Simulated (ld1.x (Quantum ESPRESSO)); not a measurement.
Before and after: TM potential for Fm (Z = 100)

* Element: Fm
* Generator: ld1.x (Quantum ESPRESSO) 7.5
* Type: norm-conserving Troullier–Martins (Kleinman–Bylander form)
* Functional: LDA (PZ)
* Relativity: scalar-relativistic
* Frozen core: [Xe] 4f14 5d10 6s2
* Valence charge: 20
* Reference configuration: 5f12 6p6 6d0 7s2 7p0
* Partial waves: 6p (bound): rc 1.40 bohr; 6d (bound, empty): rc 3.50 bohr; 5f (bound): rc 1.50 bohr; 7s (bound): rc 2.30 bohr
* Local potential: the s channel
* Core correction: none

Change: local potential the d channel.

Cutoffs: the cutoffs (Ry, on a coarse ladder) from which the occupation-weighted sum of valence levels, in a spherical-Bessel basis at the reference potential, stays within 10 and 1 mRy of its value at 400 Ry; they do not see the model core or the augmentation charge, which bear on the density cutoff. Errors are all-electron minus pseudo energies relative to the spin-unpolarised reference configuration.

Question: How do hardness, ghosts and transferability respond?

Answer: The potential gets neither clearly harder nor softer (140 Ry and 230 Ry → 140 Ry and 230 Ry); a bound ghost appears in s, which as a rule spoils a file; the number of tests that count goes from 9 to 7; of the 7 tests that both files solve, the error grows in 1 and shrinks in 2 by more than 15 % and 0.3 meV (median size 18.7 → 17.8 meV); the range in which the p phases agree widens (upper end -0.2 → 2.7). In the separable form a ghost depends on how the local part lies against the semilocal potential of the channel, so the choice of the local part can create or remove one.

```csv
quantity,base,changed
"cutoff, loose",140 Ry,140 Ry
"cutoff, tight",230 Ry,230 Ry
loose cutoff by channel (10 mRy a level),"p 35 Ry, f 120 Ry, s 10 Ry","s 12 Ry, p 35 Ry, f 120 Ry"
bound ghosts,none,s
"tests counted (converged, no solver errors)",9 of 9,7 of 9
"error for 5f12 6p6 6d0 7s1 7p0, meV [ΔE 7.01 eV]",-2.6,-26
"error for 5f12 6p6 6d0 7s0 7p0, meV [ΔE 19.91 eV]",-19,-18
"error for 5f11 6p6 6d0 7s0 7p0, meV [ΔE 47.34 eV]",-470,-0.4
"error for 5f12 6p6 6d1 7s0 7p0, meV [ΔE 10.43 eV]",-13,-12
"error for 5f13 6p6 6d0 7s0 7p0, meV [ΔE 6.66 eV]",-487,-180
"error for 5f12 6p6 6d1 7s1 7p0, meV [ΔE 3.58 eV]",-4.7,-5.0
"error for 5f12 6p6 6d0 7s1 7p0 (spin-polarised), meV [ΔE 6.28 eV]",+474,+453
s: phases at 3.81 bohr within 0.05 rad from the reference energy up to (Ry; the scan ends near 5),0.6,1.4
p: phases at 3.81 bohr within 0.05 rad from the reference energy up to (Ry; the scan ends near 5),-0.2,2.7
d: phases at 3.81 bohr within 0.05 rad from the reference energy up to (Ry; the scan ends near 5),1.2,1.4
f: phases at 3.81 bohr within 0.05 rad from the reference energy up to (Ry; the scan ends near 5),0.5,0.9
```

Changed file: Tests not counted: 5f11 6p6 6d1 7s1 7p0 (solver errors, printed error -2.6 eV); 5f12 6p6 6d0 7s2 7p0 (spin-polarised) (solver errors, printed error -3477 eV). A true bound ghost makes a file unfit for plane-wave use even where its test errors are small: the radial tests pick states by their node count and pass the ghost by. Where a test does run into it, the solver fails or the error is huge.

Timing: of two timed runs behind this, the shorter needed 4.1 s of wall time and the longer 4.4 s, on one thread (processor not recorded).
